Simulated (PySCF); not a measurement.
FS, SMILES F[S] (connectivity only; charge and spin as stated), charge -1, multiplicity 1. Heavy atoms are numbered as in [F:1][S:2].

Geometry: PBE-D3(BJ)/def2-TZVPD. The spin state was assumed, not searched.

All values below come from ωB97X/def2-TZVPD run with PySCF.

Mulliken values depend strongly on the basis, most of all with diffuse functions as here. Atomic charges (e), one atom of each kind:

```csv
atom,Mulliken,IAO,meta-Löwdin
F1,-0.35,-0.53,-0.50
S2,-0.65,-0.47,-0.50
```
